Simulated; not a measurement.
Reactions of `C[SiH2][SnH2][CH3]`.

Program: an electronic-structure code. Geometries: PBE0-D4/def2-TZVP. ΔE: electronic, gas phase. CBS: MP2 limit from def2 TZ/QZ plus the TZ coupled-cluster correction, frozen cores. This one scheme is used for every species, atoms too. DFT in def2-TZVPP. B3LYP here is the variant with VWN-RPA as its local correlation; programs differ in this. No spin–orbit coupling; open shells (•) take unrestricted orbitals. Spin–orbit coupling would lower the free atoms: a little for C, Si; strongly for Sn. Elements past krypton have def2 core potentials. Bonds to Ge, Sn are less sure, by a few kJ/mol each and by 10 to 20 or more in all where they break to atoms, as the def2 sets lack core-valence functions. Scalar relativity is left out up to krypton. Each species was taken in one conformer, which may not be the lowest.

```
                                                                                  reaction  B3LYP-D4 (kcal/mol)  PBE-D4 (kcal/mol)  CCSD(T)/CBS(def2) (kcal/mol)
     `C[SiH2][SnH2][CH3]` + `B[O][AlH][CH3]` → `[CH3][AlH][O][SiH2]C` + `[BH2][SnH2][CH3]`                 18.0               20.9                          16.1
                                `C[SiH2][SnH2][CH3]` → `C[SiH2][SnH3]` + `[CH2]` (triplet)                107.5              110.7                         110.8
                         `C[SiH2][SnH2][CH3]` + `BOC=N` → `[CH3][SnH2][O]C=N` + `B[SiH2]C`                 34.1               33.6                          33.4
                                   `C[SiH2][SnH2][CH3]` + H₂S → `[CH3][SnH2][SiH2]S` + CH₄                -16.1              -16.4                         -15.7
`C[SiH2][SnH2][CH3]` + `[OH][SnH]([OH])[Cl]` → `C[O][SnH]([OH])[Cl]` + `[CH3][SnH2][SiH3]`                 21.8               22.9                          23.5
                                     `C[SiH2][SnH2][CH3]` + H₂ → `[CH3][SnH3]` + `C[SiH3]`                  1.0                3.5                           2.3
                                `C[SiH2][SnH2][CH3]` + CH₃OH → `CO[SiH2]C` + `[CH3][SnH3]`                -16.7              -12.2                         -15.4
   `C[SiH2][SnH2][CH3]` + `B[CH2][GeH2][CH3]` → `B[CH2][SnH2][CH3]` + `C[SiH2][GeH2][CH3]`                  0.4                0.4                           0.1
                                           `C[SiH2][SnH2][CH3]` → 2 C• + 10 H• + Si• + Sn•               1081.2             1082.0                        1087.1
             `C[SiH2][SnH2][CH3]` + `OB(F)O[SiH3]` → `COB(F)O[SiH3]` + `[CH3][SnH2][SiH3]`                 20.4               21.5                          22.3
```

Largest T1 diagnostic: 0.015, for `BOC=N`.

Wall-clock times of runs on species here (2 to 14 atoms): PBE-D4/def2-TZVPP single point (25 runs), 0.1 to 5.5 s each on 2 to 4 threads, plus one NVIDIA H100 GPU for 2 of the runs; B3LYP-D4/def2-TZVPP single point (25 runs), 0.1 to 11 s each on 2 to 4 threads, plus one NVIDIA H100 GPU for 2 of the runs; PBE0-D4/def2-TZVP relaxation (25 runs), 0.15 s to 2.1 min each on 2 to 4 threads, plus one NVIDIA H100 GPU for 3 of the runs; PBE0-D4/def2-TZVP vibrational analysis (17 runs), 0.15 s to 4.2 min each on 2 to 4 threads. They ran on various AMD EPYC and Arm Neoverse processors (where recorded). Some hosts and some GPUs were shared with other jobs. The program was a development build.
